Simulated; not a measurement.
Ligand exchange: C4H10BF + C3H8Mg → C4H11B + C3H7FMg

Gas-phase species: C4H10BF `CCB(F)CC`, singlet; C3H8Mg `C[CH](C)[MgH]`, singlet; C4H11B `CCBCC`, singlet; C3H7FMg `C[CH](C)[Mg][F]`, singlet. The partners trade F for H: B–F and Mg–H bonds give way to B–H and Mg–F.

Shapes, held fixed at every level: PBE0-D4/def2-TZVP. Flexible molecules stand in one conformer, not always the lowest. Programs: an electronic-structure code. The zero-point and thermal change to 298 K, harmonic and unscaled (PBE0-D4/def2-TZVP), is +5.6 kJ/mol.

```tsv
level	kind	ΔH(298 K) (kJ/mol)	less CCSD(T)/def2-TZVPP
PBE-D4/def2-TZVPP	GGA	-22.5	-2.0
B3LYP-D4/def2-TZVPP	global hybrid	-23.9	-3.4
BHLYP-D4/def2-TZVPP	global hybrid	-20.5	0.0
PBE0-D4/def2-TZVPP	global hybrid	-19.7	+0.8
wB97X-V/def2-TZVPP	range-separated hybrid	-21.5	-1.0
MP2/def2-SVP	perturbation theory	-28.7	-8.2
CCSD/def2-SVP	coupled cluster or CI	-21.9	-1.4
CCSD(T)/def2-TZVPP	coupled cluster or CI	-20.5	0.0
```

The highest level, CCSD(T)/def2-TZVPP, gives ΔH(298 K) = -20.5 kJ/mol; the levels span -28.7 to -19.7. The column of differences is taken from that level and isn't an error. No measured value is set beside it here. Outer-core shells of Mg are correlated, in sets that cover them unevenly. Sets without diffuse functions underbind ionic bonds of s-block metals.

Time and hardware: 32 timed runs behind this (inputs of 12 to 16 atoms) needed 2.5 s to 20 min of wall time each (median 15 s), on 4 threads of various AMD EPYC, Arm Neoverse and Intel Xeon processors. Among them: BHLYP-D4/def2-TZVPP single point (4 runs), 3 to 16 s each; CCSD(T)/def2-TZVPP single point (4 runs), 3.3 to 20 min each. This isn't a like-for-like benchmark. The hosts were shared, and the program was a development build.
